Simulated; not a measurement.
The iodine ion I+, configuration [Kr] 4d10 5s2 5p4. Calculated with a radial shooting solver on a logarithmic mesh with Libxc functionals: scalar-relativistic Kohn-Sham, BLYP, spin-polarised, spherical densities, finite nucleus; open shells are filled with parallel spins first (spin-orbit coupling, left out, can overturn this in heavy ions); Fermi nuclear charge, rms radius 4.75 fm.

Local quantities along the radius. ELF = 1/(1 + alpha^2) is the electron localisation function; alpha = (tau - tau_W)/tau_unif compares the Pauli kinetic energy density with that of the uniform gas (summed over spins). tau is taken from the large components.

r (bohr),ELF,alpha
0.002577,0.999,0.02645
0.003437,0.999,0.02967
0.004584,0.999,0.03505
0.006065,0.998,0.04387
0.008089,0.996,0.05992
0.01079,0.992,0.09073
0.01439,0.976,0.1559
0.01904,0.917,0.3017
0.02539,0.701,0.6538
0.03387,0.388,1.256
0.04517,0.339,1.397
0.05977,0.563,0.8808
0.07972,0.746,0.5831
0.1063,0.658,0.7209
0.1418,0.353,1.354
0.1876,0.433,1.143
0.2503,0.732,0.6047
0.3338,0.686,0.6772
0.4452,0.214,1.915
0.5891,0.477,1.047
0.7857,0.768,0.5495
1.048,0.562,0.8830
1.398,0.276,1.621
1.849,0.534,0.9333
2.466,0.769,0.5474
3.29,0.603,0.8120
4.388,0.172,2.192
5.805,0.011,9.595
7.743,0.000,85.93

On this mesh the ELF has minima near r = 0.039, 0.16, 0.45, 1.4 bohr, which separate the shells, and maxima near 0.080 (0.75), 0.29 (0.76), 0.79 (0.77), 2.5 (0.77).

Run time: the calculation behind this took 0.22 s of wall time on one thread of Arm Neoverse V2. The host was shared with other jobs.
